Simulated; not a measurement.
Reaction (formal exchange of groups at a B–C bond): `BC1CC1` + difluoromethane → `BC(F)F` + `C1CC1`

Isolated molecules relaxed with PBE0-D4/def2-TZVP; ΔE leaves out vibrations. CCSD(T)/CBS is the MP2 limit (def2-TZVPP, def2-QZVPP) plus CCSD(T) − MP2 in def2-TZVPP, frozen cores. This one scheme is used for every species. DFT in def2-TZVPP. B3LYP here is the variant with VWN-RPA as its local correlation; programs differ in this. HSE06 is defined as in plane-wave codes.

`BC1CC1`:

```xyz
11

B    -0.661    0.612   -1.332
C    -0.123    0.606    0.087
C    -0.288   -0.686    0.898
C     1.047   -0.331    0.404
H    -0.620   -0.406   -1.968
H    -1.127    1.593   -1.837
H    -0.143    1.510    0.687
H    -0.818   -1.502    0.424
H    -0.505   -0.552    1.950
H     1.775    0.052    1.107
H     1.464   -0.897   -0.420
```

`FCF`:

Cartesian coordinates in Å:
```
F -0.006 0.157 -1.300
C 0.061 0.005 0.041
F -1.179 -0.260 0.508
H 0.712 -0.844 0.267
H 0.411 0.942 0.484
```

`BC(F)F`:

Z-matrix (Å, degrees):
```
C
F 1 1.364
F 1 1.364 2 107.0
B 1 1.576 2 114.0 3 127.1
H 1 1.107 2 106.9 3 -114.3
H 4 1.191 1 118.9 2 -154.6
H 4 1.191 1 118.9 2 31.1
```

`C1CC1`:

Cartesian coordinates in Å:
```
C -0.193 -0.840 0.065
C -0.589 0.596 0.211
C 0.782 0.244 -0.276
H -0.020 -1.414 0.967
H -0.628 -1.408 -0.748
H -0.686 0.998 1.212
H -1.293 1.005 -0.503
H 1.010 0.413 -1.321
H 1.617 0.406 0.394
```

(1) Is it downhill or uphill in electronic energy at CCSD(T)/CBS, and by how much? (Estimate.)

(2) What do these levels give: LDA (SPW92), B3LYP-D4, HSE06-D4, ωB97M-V, r2SCAN, PBE0, B3LYP, MP2/def2-SVP, CCSD(T)/def2-SVP, HF/def2-TZVPP, SCS-MP2/def2-TZVPP, CCSD/CBS(def2)? (Estimate.)

Largest T1 diagnostic among the species: 0.011.

Answers

(1) The calculation gave: Uphill: ΔE = +0.56 eV.

(2) The calculation gave: LDA (SPW92) 0.57, B3LYP-D4 0.52, HSE06-D4 0.55, ωB97M-V 0.51, r2SCAN 0.55, PBE0 0.53, B3LYP 0.50, MP2/def2-SVP 0.57, CCSD(T)/def2-SVP 0.52, HF/def2-TZVPP 0.46, SCS-MP2/def2-TZVPP 0.57, CCSD/CBS(def2) 0.53 eV.

Leaving LDA and LC-ωPBE aside and taking each functional with its dispersion term where it has one, the values, not all of them listed here, spread over 0.08 eV, from ωB97X-V to PBE-QIDH. LDA lies +0.03 eV from PBE without D4. At CCSD(T), def2-SVP lies −0.03 eV from the extrapolated value and def2-TZVPP +0.00 eV. In def2-TZVPP, CCSD(T) changes the Hartree–Fock value by +0.10 eV (the triples alone add +0.03 eV) and MP2 changes it by +0.16 eV.

Wall-clock times of runs on species here (5 to 11 atoms): CCSD(T)/def2-SVP single point (4 runs), 0.3 to 3.8 s each; HSE06-D4/def2-TZVPP single point, 2.5 s; wB97X-V/def2-TZVPP single point (4 runs), 1.4 to 9.5 s each; wB97M-V/def2-TZVPP single point (4 runs), 1.6 to 13 s each; CCSD(T)/def2-QZVPP single point, 17 s; PBE0-D4/def2-TZVP vibrational analysis (4 runs), 7 s to 2.6 min each. They ran on 2 threads of Arm Neoverse V1 (where recorded). Some hosts were shared with other jobs. The program was a development build.
